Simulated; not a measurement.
Species: Pa4+. Configuration: [Hg] 5f1 6p5.75 6f0.25 (fractional occupations, a model configuration). Method: scalar-relativistic Kohn-Sham, PBE, spin-polarised, spherical densities, finite nucleus; open shells are filled with parallel spins first (spin-orbit coupling, left out, can overturn this in heavy ions); Fermi nuclear charge, rms radius 5.6995 fm; computed with a radial shooting solver on a logarithmic mesh with Libxc functionals.

Local quantities along the radius. ELF = 1/(1 + alpha^2) is the electron localisation function; alpha = (tau - tau_W)/tau_unif compares the Pauli kinetic energy density with that of the uniform gas (summed over spins). tau is taken from the large components.

```
   r/bohr * ELF (the largest magnitude, 0.999, reaches the edge; | marks zero)
 0.001694 |                                                      *
 0.002333 |                                                      *
 0.003213 |                                                      *
 0.004424 |                                                      *
 0.006093 |                                                     *
 0.008391 |                                                   *
  0.01156 |                                        *
  0.01591 |                      *
  0.02191 |                  *
  0.03018 |                                *
  0.04156 |                                        *
  0.05723 |                              *
  0.07882 |                  *
   0.1085 |                                  *
   0.1495 |                                  *
   0.2058 |                *
   0.2835 |                                   *
   0.3904 |                                  *
   0.5376 |                *
   0.7404 |                                  *
     1.02 |                        *
    1.404 |                        *
    1.934 |                                     *
    2.663 |             *
    3.667 *
     5.05 *
    6.954 *
    9.577 *
```

On this mesh the ELF has minima near r = 0.019, 0.079, 0.21, 0.54, 1.2 bohr, which separate the shells, and maxima near 0.042 (0.74), 0.13 (0.71), 0.33 (0.72), 0.74 (0.64), 1.9 (0.70).

Self-consistent cycle (total energy in hartree, residual of the potential): 1: -27156.34092, 3e+01; 2: -27181.73267, 1e+01; 3: -27188.03947, 1e+00; 4: -27187.69447, 7e-01; 5: -27187.73260, 1e-01; 6: -27187.74183, 2e-02; 7: -27187.74209, 7e-03; 8: -27187.74205, 2e-04; 9: -27187.74206, 5e-06; 10: -27187.74206, 2e-06; 11: -27187.74206, 4e-06; 12: -27187.74206, 2e-07; 13: -27187.74206, 2e-08; 14: -27187.74206, 6e-09.

Run time: the run behind this took 0.33 s on one thread of Arm Neoverse V2. The host was shared with other jobs.
